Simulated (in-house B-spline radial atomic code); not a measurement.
A calculation on Db⁵⁺ (an excited or competing configuration): its settings, and results tabulated from the run. Method: Dirac-Hartree-Fock, average of the jj configuration, Fermi nucleus of rms radius 5.95995 fm. Calculated with a radial B-spline atomic code at the basis-set limit.

In the input, a minus or plus after the letter marks the j = l - 1/2 or j = l + 1/2 subshell.

Command:
```bash
python run_scf.py task.json out
```
Settings (nuclear radius in fm, mass in u):
```
Z                105
configuration    1s2 2s2 2p6 3s2 3p6 3d10 4s2 4p6 4d10 4f-6 4f+7 5s2 5p6 5d10 5f14 6s2 6p6 6g+1
hamiltonian      dirac
method           hf
spin_polarised   False
nucleus          fermi
rms_radius       5.95995
atomic_mass      268.12567
speed_of_light   137.035999084
```

Output (hartree, bohr):
```
 radial grid: 70 intervals, B-splines of order 8, outer radius 33.6842 bohr

 iter        energy (Eh)    residual
    1      -39643.668805    3.08e+00
    2      -39658.371937    6.06e-01
    3      -39665.016274    1.38e-01
    4      -39665.292994    5.03e-02
    5      -39665.321993    1.19e-02
    6      -39665.324082    3.28e-03
    7      -39665.324284    8.30e-04
    8      -39665.324301    1.38e-04
    9      -39665.324302    2.99e-06
   10      -39665.324302    5.89e-07

 total energy                    -39665.32430
 kinetic                           53019.0127
 electron-nucleus                -106237.0431
 electron-electron                 13552.7061

 first-order corrections (not in the total)
   Gaunt                            68.8736
   retardation                      -7.1065
   frequency dependence             -1.9010
   self-energy                      62.1107
   Uehling                         -19.4736
   Wichmann-Kroll                    1.1791
   recoil                            0.0423

 orbital      occ     eigenvalue          <r>       <r^2>       <1/r>       r_max    small
 1s1/2      2.000     -5958.5623      0.01106 0.000175787     159.103    0.006221  1.75e-01
 2s1/2      2.000     -1185.0909    0.0454605  0.00252691      41.647     0.03909  4.24e-02
 2p1/2      2.000     -1148.0892    0.0359824  0.00167885     41.7845      0.0266  4.28e-02
 2p3/2      4.000      -869.6389    0.0481206  0.00282813     26.5981     0.03736  3.38e-02
 3s1/2      2.000      -317.9390     0.119388   0.0164973     14.8429      0.1115  1.48e-02
 3p1/2      2.000      -300.8199     0.111203   0.0145954      14.782      0.1022  1.48e-02
 3p3/2      4.000      -233.9094     0.132746   0.0205437     10.7583      0.1231  1.22e-02
 3d3/2      4.000      -207.7275     0.113753   0.0152014     10.6362     0.09378  1.21e-02
 3d5/2      6.000      -195.4225     0.119788   0.0167285     9.95635     0.09909  1.15e-02
 4s1/2      2.000       -91.6196      0.25636   0.0743715      6.3547      0.2467  5.66e-03
 4p1/2      2.000       -83.5299     0.252724   0.0728929     6.25485      0.2416  5.57e-03
 4p3/2      4.000       -64.6171     0.291763   0.0967856     4.91263      0.2798  4.62e-03
 4d3/2      4.000       -52.0396     0.284207   0.0930524     4.73786      0.2662  4.38e-03
 4d5/2      6.000       -48.6638      0.29528    0.100205     4.49313      0.2766  4.15e-03
 4f5/2      6.000       -32.2249     0.275379   0.0876294     4.26437      0.2285  3.80e-03
 4f7/2      7.000       -31.2520     0.282513   0.0924641     4.15542      0.2333  3.67e-03
 5s1/2      2.000       -24.7851     0.516343    0.298196     2.89064      0.4967  2.01e-03
 5p1/2      2.000       -21.2441     0.528916    0.314351     2.78188      0.5043  1.90e-03
 5p3/2      4.000       -16.1236     0.607761    0.414644     2.27257      0.5771  1.54e-03
 5d3/2      4.000       -10.8788     0.654439    0.485964      2.0591      0.6036  1.30e-03
 5d5/2      6.000       -10.0952     0.680716    0.525487     1.95957      0.6263  1.22e-03
 5f5/2      6.000        -3.9896     0.834034    0.814038     1.55712      0.6974  8.10e-04
 5f7/2      8.000        -3.8384     0.854483    0.857294      1.5309      0.7143  7.99e-04
 6s1/2      2.000        -6.1190      1.09596      1.3389     1.25016       1.019  5.42e-04
 6p1/2      2.000        -4.8404      1.17502     1.54367     1.15486       1.079  4.76e-04
 6p3/2      4.000        -3.8115       1.3818     2.12854    0.939853       1.264  3.43e-04
 6g9/2      1.000        -0.5071      7.12438     57.5914    0.176103       7.635  1.51e-05
```

Cost of the run: 1.8 s on 1 thread of Arm Neoverse V1, with other jobs on the host.

For the Dirac Hamiltonian the kinetic term is c α·p + (β - 1)c².
